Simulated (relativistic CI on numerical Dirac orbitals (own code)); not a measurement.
Electric-dipole lines of Th⁶³⁺

Computed by Dirac-Coulomb-Breit CI, orbitals from a KLI potential per configuration, model QED, unscaled Slater integrals (own radial code, finite nucleus).

Configuration list (outside the closed core [Ne]): 3s²3p⁶3d⁹, 3s²3p⁵3d¹⁰, 3s3p⁶3d¹⁰, 3s²3p⁶3d⁸4s, 3s²3p⁶3d⁸4p, 3s²3p⁴3d¹⁰4s, 3s²3p⁶3d⁸4d, 3s²3p⁵3d⁹4s, 3s²3p⁴3d¹⁰4p, 3s²3p⁶3d⁸4f, 3s²3p⁴3d¹⁰4d, 3s²3p⁵3d⁹4p, 3s3p⁵3d¹⁰4s, 3s²3p⁶3d⁷4s², 3s3p⁵3d¹⁰4p, 3s²3p⁵3d⁹4d. Levels of other configurations are missing.

```csv
λ vac (Å),Lower,Upper,A (s⁻¹),log gf,S velocity/length
3.4695,3s²3p⁶3d⁹ ²D5/2 [1],3s²3p⁶3d⁸4f ²F°7/2 [171],2.10e+14,0.48,0.96
3.4807,3s²3p⁶3d⁹ ²D5/2 [1],3s²3p⁶3d⁸4f ²F°7/2 [170],3.70e+14,0.73,0.96
3.4809,3s²3p⁶3d⁹ ²D5/2 [1],3s²3p⁶3d⁸4f ²D°5/2 [169],4.70e+14,0.71,0.96
3.4957,3s²3p⁶3d⁹ ²D5/2 [1],3s²3p⁶3d⁸4f ²D°3/2 [167],8.96e+13,-0.18,0.96
3.4975,3s²3p⁶3d⁹ ²D5/2 [1],3s²3p⁶3d⁸4f ²P°3/2 [166],2.43e+14,0.25,0.95
3.7619,3s²3p⁶3d⁹ ²D3/2 [2],3s²3p⁵3d⁹4s ²F°5/2 [123],6.08e+13,-0.11,0.96
3.7940,3s²3p⁶3d⁹ ²D5/2 [1],3s²3p⁵3d⁹4s ²F°7/2 [71],5.75e+13,0.00,0.96
9.3078,3s²3p⁶3d⁹ ²D3/2 [2],3s²3p⁵3d¹⁰ ²P°1/2 [4],2.69e+13,-0.16,0.85
10.654,3s²3p⁵3d¹⁰ ²P°3/2 [3],3s3p⁶3d¹⁰ ²S1/2 [5],2.56e+13,-0.06,0.97
18.117,3s²3p⁶3d⁸4p ⁴D°7/2 [11],3s²3p⁵3d⁹4p ⁴P5/2 [111],4.57e+12,0.13,0.89
18.136,3s²3p⁶3d⁸4s ²F7/2 [7],3s²3p⁵3d⁹4s ²D°5/2 [76],5.32e+12,0.20,0.89
18.155,3s²3p⁶3d⁸4s ⁴F9/2 [6],3s²3p⁵3d⁹4s ⁴D°7/2 [75],4.88e+12,0.29,0.89
18.445,3s²3p⁶3d⁹ ²D5/2 [1],3s²3p⁵3d¹⁰ ²P°3/2 [3],3.42e+12,-0.16,0.74
25.035,3s²3p⁶3d⁸4p ²F°5/2 [14],3s²3p⁶3d⁸4d ²G7/2 [68],3.14e+12,0.37,1.05
25.057,3s²3p⁶3d⁸4p ²G°9/2 [12],3s²3p⁶3d⁸4d ⁴G9/2 [65],1.91e+12,0.26,0.99
25.143,3s²3p⁶3d⁸4p ⁴G°7/2 [24],3s²3p⁶3d⁸4d ⁴H9/2 [99],3.34e+12,0.50,1.07
25.173,3s²3p⁶3d⁸4p ⁴D°7/2 [11],3s²3p⁶3d⁸4d ⁴D7/2 [63],2.16e+12,0.22,1.00
25.211,3s²3p⁶3d⁸4p ²G°9/2 [12],3s²3p⁶3d⁸4d ²H11/2 [64],3.31e+12,0.58,1.08
25.308,3s²3p⁶3d⁸4p ²H°9/2 [28],3s²3p⁶3d⁸4d ²I11/2 [107],3.28e+12,0.58,1.09
25.395,3s²3p⁶3d⁸4p ⁴D°7/2 [11],3s²3p⁶3d⁸4d ⁴P5/2 [57],2.57e+12,0.17,0.97
28.315,3s²3p⁶3d⁸4s ⁴F9/2 [6],3s²3p⁶3d⁸4p ⁴F°9/2 [36],1.44e+12,0.24,0.99
28.338,3s²3p⁶3d⁸4s ²D5/2 [8],3s²3p⁶3d⁸4p ²F°7/2 [40],2.16e+12,0.32,1.04
28.551,3s²3p⁶3d⁸4s ²F7/2 [7],3s²3p⁶3d⁸4p ²D°5/2 [38],2.19e+12,0.21,0.94
28.553,3s²3p⁶3d⁸4s ²F7/2 [7],3s²3p⁶3d⁸4p ²F°7/2 [37],1.55e+12,0.18,0.99
28.556,3s²3p⁶3d⁸4s ⁴P5/2 [18],3s²3p⁶3d⁸4p ⁴D°7/2 [52],2.13e+12,0.32,1.04
28.582,3s²3p⁶3d⁸4s ⁴F7/2 [15],3s²3p⁶3d⁸4p ⁴G°9/2 [47],2.40e+12,0.47,1.06
28.583,3s²3p⁶3d⁸4s ²F7/2 [7],3s²3p⁶3d⁸4p ⁴F°9/2 [36],9.88e+11,0.08,1.06
28.588,3s²3p⁶3d⁸4s ⁴F9/2 [6],3s²3p⁶3d⁸4p ⁴G°11/2 [35],2.45e+12,0.56,1.07
28.716,3s²3p⁶3d⁸4s ²G9/2 [20],3s²3p⁶3d⁸4p ²H°11/2 [55],2.43e+12,0.56,1.08
48.323,3s²3p⁶3d⁸4p ⁴G°11/2 [35],3s²3p⁶3d⁸4d ⁴H13/2 [77],6.05e+11,0.47,1.12
```

Terms are leading LS components. Brackets give the number of a level in order of energy, since labels repeat. The list gives strong lines, with weight on those to low levels, among the lowest 200 of 499 levels, so that lines to higher ones, which can be the strongest, are missing. Levels whose partners in the same complex of configurations lie outside the list can be far off, and so can their lines. Rates are taken at the computed energies, electric ones in the length gauge. A velocity-to-length ratio far from 1 marks an uncertain rate.

At this charge energies of transitions that change n are usually good to better than 1 %, and those within a shell (Δn = 0) to a few per cent.

(1) From the table, what is the radiative lifetime of 3s²3p⁶3d⁸4p ⁴F°9/2?

Answers

(1) The listed rates from this level add up to about 2.43e+12 s⁻¹, 100 % of its decay; with all channels τ = 4.11e-13 s.

LS names give the leading component of a level, which can be under half, so a name can repeat, a term be missing and a line seem to break the LS rules.

The run behind this took 1.1 s (wall time) on one thread (processor not recorded).
